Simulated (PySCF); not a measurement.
**Shieldings and the share of exact exchange**

Molecule: SMILES [Si@H]1([SiH3])CN[SiH2]1, CH$_{9}$NSi$_{3}$.

Molfile (atoms numbered from 1):
```
CH9NSi3
     RDKit          3D

 14 14  0  0  0  0  0  0  0  0999 V2000
    2.2820    0.6619    0.7720 Si  0  0  0  0  0  4  0  0  0  0  0  0
    0.5295   -0.4196   -0.3338 Si  0  0  1  0  0  4  0  0  0  0  0  0
   -0.7606   -1.2125    0.8748 C   0  0  0  0  0  0  0  0  0  0  0  0
   -1.8597   -0.2927    0.6028 N   0  0  0  0  0  0  0  0  0  0  0  0
   -1.4279    0.8066   -0.6789 Si  0  0  0  0  0  4  0  0  0  0  0  0
    3.2224   -0.3209    1.3980 H   0  0  0  0  0  0  0  0  0  0  0  0
    3.0619    1.5213   -0.1720 H   0  0  0  0  0  0  0  0  0  0  0  0
    1.7110    1.5252    1.8521 H   0  0  0  0  0  0  0  0  0  0  0  0
    1.0355   -1.3368   -1.4025 H   0  0  0  0  0  0  0  0  0  0  0  0
   -0.9792   -2.2648    0.6090 H   0  0  0  0  0  0  0  0  0  0  0  0
   -0.4299   -1.2019    1.9307 H   0  0  0  0  0  0  0  0  0  0  0  0
   -2.7273   -0.4045    1.1156 H   0  0  0  0  0  0  0  0  0  0  0  0
   -2.1851    0.6618   -1.9672 H   0  0  0  0  0  0  0  0  0  0  0  0
   -1.4774    2.2643   -0.3277 H   0  0  0  0  0  0  0  0  0  0  0  0
  1  2  1  0
  2  3  1  0
  3  4  1  0
  4  5  1  0
  5  2  1  0
  1  6  1  0
  1  7  1  0
  1  8  1  0
  2  9  1  6
  3 10  1  0
  3 11  1  0
  4 12  1  0
  5 13  1  0
  5 14  1  0
M  END
```

GIAO shieldings (ppm, equivalent atoms averaged) in PySCF on the PBE0-D3(BJ)/def2-SVP geometry, basis pcSseg-1, gas phase, non-relativistic:

| functional | exact exchange (%) | σ(Si5) | σ(Si1) | σ(C3) | σ(N4) |
| --- | --- | --- | --- | --- | --- |
| BLYP | 0 | 348.4 | 429.4 | 131.2 | 227.0 |
| BP86 | 0 | 355.9 | 439.8 | 136.7 | 233.0 |
| PBE | 0 | 357.4 | 442.2 | 137.0 | 233.4 |
| B3LYP | 20 | 360.9 | 440.5 | 138.4 | 234.8 |
| PBE0 | 25 | 372.8 | 455.0 | 145.2 | 241.8 |
| BHandHLYP | 50 | 380.1 | 456.4 | 147.2 | 243.8 |
| HF | 100 | 416.9 | 484.3 | 160.2 | 256.1 |

Problem. Fit each shielding as a line in the percentage of exact exchange.

Solution. σ(Si5) = 353.1 + 0.62 x (rms 3.9 ppm); σ(Si1) = 436.7 + 0.46 x (rms 5.1 ppm); σ(C3) = 135.3 + 0.25 x (rms 2.4 ppm); σ(N4) = 231.6 + 0.25 x (rms 2.6 ppm). The functionals also differ in their semilocal parts, which the line can't hold; Hartree–Fock has no correlation at all.

Problem. What does the line predict for mPW1PW91 (25 %), and what does the run give?

Solution. σ(Si5): 368.6 predicted, 371.1 computed; σ(Si1): 448.2 predicted, 451.7 computed; σ(C3): 141.6 predicted, 144.4 computed; σ(N4): 237.8 predicted, 240.4 computed ppm.

Wall-clock times with 14 atoms in the input: HF/pcSseg-1 NMR shielding, 7.3 s; BHandHLYP/pcSseg-1 NMR shielding, 13 s; PBE0/pcSseg-1 NMR shielding, 13 s; mPW1PW91/pcSseg-1 NMR shielding, 13 s; B3LYP/pcSseg-1 NMR shielding, 13 s; BLYP/pcSseg-1 NMR shielding, 20 s; PBE/pcSseg-1 NMR shielding, 20 s. They ran on one thread of Arm Neoverse V1. The times give a sense of scale, and aren't a controlled comparison. The hosts were shared, so the times are rough.
